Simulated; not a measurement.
Results of a calculation; reference values are marked as such.
Sm2+, configuration [Kr] 4d10 4f6 5s2 5p5 5f1 (not the ground configuration). Level of theory: Dirac Kohn-Sham, PBE, spin-unpolarised, spherical densities, point nucleus; open shells are shared between the two j in proportion to 2j + 1 (a radial shooting solver on a logarithmic mesh with Libxc functionals).

Normalised radial functions P(r) = r R(r) (large component), r in bohr:

```
   r/bohr * 4f5/2 (the largest magnitude, 1.02, reaches the edge; | marks zero)
0.0008098 *
 0.001115 *
 0.001536 *
 0.002098 *
 0.002889 *
 0.003979 *
  0.00548 *
 0.007546 *
  0.01031 *
   0.0142 *
  0.01955 *
  0.02692 *
  0.03708 *
  0.05106 *
  0.06976 |*
  0.09607 |  *
   0.1323 |      *
   0.1822 |              *
   0.2509 |                         *
   0.3428 |                                       *
    0.472 |                                                   *
     0.65 |                                                      *
   0.8952 |                                               *
    1.233 |                                   *
    1.684 |                      *
    2.319 |           *
    3.194 |    *
    4.399 |*
    6.057 *
    8.275 *
     11.4 *
    15.69 *
```

4f5/2: eigenvalue -23.865 eV, 0 radial nodes, <r> = 0.948 bohr, 90 % of the charge inside 1.64 bohr.

The run behind this took 0.2 s of wall time on one thread (processor not recorded).
